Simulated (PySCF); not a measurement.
## Finite-field polarisability of Sr²⁺ (strontium, charge +2)

[Kr], closed-shell 1S. All numbers are calculated (PySCF 2.14, the spin-free X2C one-electron Hamiltonian (Gaussian nucleus), in x2c-TZVPPall with one added diffuse shell each of s, p, d, f type (9s7p7d3f1g, 95 functions)). Frozen: [Ar] 3d10. Energy changes in a uniform field (μhartree):

```
axis  F (au)        HF       MP2      CCSD   CCSD(T)
   x  0.0059   -98.916  -100.276  -100.255  -100.419
   x  0.0118  -395.707  -401.151  -401.067  -401.725
```

(1) Derive α along x at CCSD(T) from the two fields.

(2) And the mean polarisability at each level?

Results:

(1) With ΔE = −αF²/2 − γF⁴/24, α = −(16 ΔE(F) − ΔE(2F))/(6F²) = 5.769 bohr³.

(2) HF 5.683, MP2 5.761, CCSD 5.760, CCSD(T) 5.769 bohr³.
